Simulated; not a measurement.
Saddle point of CH$_{10}$OSi$_{2}$, closed shell (CH₈Si₂ ([CH3][SiH2][SiH3]) + H₂O → CH₆OSi ([CH3][SiH2][OH]) + SiH₄; bonds formed: Si1–O7, Si2–H6; bonds broken: Si1–Si2, H6–O7), PBE0-D4/def2-TZVP structure:

Si1  (0.336, -1.024, 0.106)
Si2  (-0.455, 1.465, 1.107)
H3  (-0.177, -1.481, 1.420)
H4  (1.141, -2.209, -0.363)
C5  (-0.872, -0.766, -1.297)
H6  (1.443, 0.824, 0.303)
O7  (1.934, -0.070, 0.111)
H8  (-0.048, 1.983, 2.455)
H9  (-1.816, 0.874, 1.321)
H10  (-0.712, 2.692, 0.277)
H11  (-1.195, -1.740, -1.679)
H12  (-0.377, -0.239, -2.118)
H13  (-1.745, -0.184, -1.001)
H14  (2.543, -0.126, -0.643)
(Å)

Energies are electronic, without zero-point energy. Barriers and step energies count from the start structure reached by relaxing down the imaginary mode; all methods use the PBE0-D4 structures, on which another method's saddle can fall below an end. Program: an electronic-structure code. Basis: def2-TZVPP, with def2-QZVPP for the basis limit. Cores are frozen in the correlated methods. B3LYP uses VWN-RPA correlation. Extrapolation: Hartree–Fock as exp(−7.88 √X), correlation as X^−2.97.

| method | barrier (kcal/mol) | step energy (kcal/mol) |
| --- | --- | --- |
| SPW92 | ? | -14.87 |
| PBE-D4 | 35.81 | -14.86 |
| BLYP-D4 | 38.82 | -19.30 |
| r2SCAN-D4 | 39.10 | -18.83 |
| B97M-V | 41.47 | -18.93 |
| PBE0-D4 | 39.55 | -16.36 |
| B3LYP-D4 | 41.66 | -20.28 |
| r2SCAN0-D4 | ? | -19.35 |
| BHLYP-D4 | ? | -22.14 |
| CAM-B3LYP-D4 | 42.93 | -21.90 |
| wB97X-V | 44.08 | -19.78 |
| wB97M-V | 40.99 | -20.60 |
| B2PLYP | 43.35 | -21.78 |
| PBE-QIDH | 42.56 | -19.21 |
| RPA on PBE | 44.26 | -20.83 |
| HF | 56.74 | -26.83 |
| MP2 | 43.01 | -21.57 |
| CCSD | 46.37 | -21.06 |
| CCSD(T) | 43.99 | -20.17 |

Task: Fill in the withheld barriers. (Judge from chemistry; the value comes from the calculation.)

Result: Computed: r2SCAN0-D4 41.30; BHLYP-D4 45.95; SPW92 28.51 kcal/mol. Each is the energy of the saddle less that of the start structure, by the same method.

For comparison, the barrier by CCSD(T) at an estimated basis limit (MP2 extrapolated from triple and quadruple zeta, plus CCSD(T) − MP2 in triple zeta) is 43.75 kcal/mol.

The T1 diagnostic stays at or below 0.013.

Labels in which every atom is bracketed show which atoms are joined, not bond orders.

For scale, one of the runs: CCSD(T)/def2-TZVPP, 286 basis functions, launched by `dft run in.yaml --threads 8 --pin off --events-out ev --progress --plain --max-ram 19148MiB`. Hardware: 8 CPU threads of an Arm Neoverse V2, shared host. Wall time 89 s; peak host memory 8.3 GiB.
